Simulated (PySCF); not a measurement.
The PySCF input:
```python
from pyscf import gto, scf, dft

mol = gto.Mole()
mol.atom = '''
    C     0.530874    1.100688    0.007315
    C    -0.901087    0.995951    0.391665
    C    -1.068987   -0.527290    0.223566
    Si    0.767637   -0.708547   -0.313922
    H     1.088940    2.022749   -0.018150
    H    -1.559560    1.581716   -0.259615
    H    -1.093596    1.345867    1.412141
    H    -1.348812   -1.024440    1.148799
    H    -1.814736   -0.788611   -0.522816
    H     1.626671   -1.478142    0.592870
    H     0.989372   -1.155571   -1.693593
'''
mol.basis = '6-31g'
mol.charge = 0
mol.spin = 1
mol.verbose = 4
mol.build()

mf = dft.UKS(mol)
mf.xc = 'm062x'
mf.kernel()
```

Q: What does this run give for the total energy, Mulliken (on the basis functions themselves) charges in atom order, <S^2>?

A: 
The total energy is -407.7625 Eh and the Mulliken (on the basis functions themselves) charges in atom order comes out as C1 -0.38, C2 -0.33, C3 -0.59, Si4 0.68, H5 0.15, H6 0.17, H7 0.17, H8 0.17, H9 0.17, H10 -0.11, H11 -0.11. The <S^2> is 0.755.

These values belong to the state on which the SCF converged, which isn't shown to be the lowest.
